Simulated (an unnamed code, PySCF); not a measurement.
H2FNSe (SMILES N[Se]F), singlet, geometry from GFN2-xTB, with bond 2-1 at 2.4 times its length. Base run: CASSCF(2,4)/6-31G (PySCF).

PySCF was given this input:
```python
from pyscf import gto, scf, mcscf
import numpy

mol = gto.M(
    atom='''
Se    0.052173   -0.038633    0.420233
F     0.300186    3.556378   -2.268646
N    -0.331369   -1.288793   -0.766287
H     0.393039   -1.541775   -1.426268
H    -1.246939   -1.256751   -1.196459
''',
    basis='6-31g',
    charge=0,
    spin=0,
    verbose=4,
)

mf = scf.RHF(mol)
mf.kernel()
mc = mcscf.CASSCF(mf, 4, 2)
mc.fix_spin_(ss=0.0)
mc.kernel()
occ = numpy.linalg.eigvalsh(mc.fcisolver.make_rdm1(mc.ci, mc.ncas, mc.nelecas))[::-1]
ss = mc.fcisolver.spin_square(mc.ci, mc.ncas, mc.nelecas)[0]
print('natural occupations', occ.round(4), ' <S^2>', round(ss, 4))
```

Programs used: unnamed code, PySCF; a row that names a program was run with it.

Each row names what was changed in the base input (with any setting that the change needs).

```json
[
 {"change": "base", "ΔE vs base (kcal/mol)": "0.000", "natural occupations": "1.03 0.97 0.00 0.00", "<S^2> of the state": "0.00", "outcome": "converged"},
 {"change": "orbitals = fixed (CASCI)", "ΔE vs base (kcal/mol)": "(withheld)", "natural occupations": "1.06 0.94 0.00 0.00", "<S^2> of the state": "0.00", "outcome": "converged"},
 {"change": "orbitals = fixed (CASCI); correction = SC-NEVPT2", "ΔE vs base (kcal/mol)": "-261.1", "natural occupations": "1.06 0.94 0.00 0.00", "<S^2> of the state": "0.00", "outcome": "converged"},
 {"change": "fix_spin_ = off", "ΔE vs base (kcal/mol)": "0.000", "natural occupations": "1.03 0.97 0.00 0.00", "<S^2> of the state": "0.00", "outcome": "converged"},
 {"change": "state_average = 2 states", "ΔE vs base (kcal/mol)": "(withheld)", "natural occupations": "-", "<S^2> of the state": "-", "outcome": "converged"},
 {"change": "correction = SC-NEVPT2", "ΔE vs base (kcal/mol)": "-250.4", "natural occupations": "1.03 0.97 0.00 0.00", "<S^2> of the state": "0.00", "outcome": "converged"},
 {"change": "code = unnamed; correction = SC-NEVPT2, all electrons", "ΔE vs base (kcal/mol)": "-276.3", "natural occupations": "-", "<S^2> of the state": "-", "outcome": "converged"},
 {"change": "active space = 6 electrons, 4 orbitals", "ΔE vs base (kcal/mol)": "-", "natural occupations": "-", "<S^2> of the state": "-", "outcome": "not converged"},
 {"change": "active space = 4 electrons, 5 orbitals", "ΔE vs base (kcal/mol)": "-", "natural occupations": "-", "<S^2> of the state": "-", "outcome": "not converged"},
 {"change": "code = unnamed", "ΔE vs base (kcal/mol)": "-1.99", "natural occupations": "-", "<S^2> of the state": "-", "outcome": "converged"},
 {"change": "solver = newton", "ΔE vs base (kcal/mol)": "0.000", "natural occupations": "1.03 0.97 0.00 0.00", "<S^2> of the state": "0.00", "outcome": "converged"}
]
```

Question: What belongs in the gaps?

Answer: 
- orbitals = fixed (CASCI), ΔE vs base (kcal/mol): 33.83
- state_average = 2 states, ΔE vs base (kcal/mol): 1.34

Active orbitals are taken around the Fermi level unless the row says otherwise; CASSCF can end in different local minima, and two programs can end on different orbitals. State-averaged rows give the lowest state.

The unnamed code warned in this series: the state or the total is in doubt.
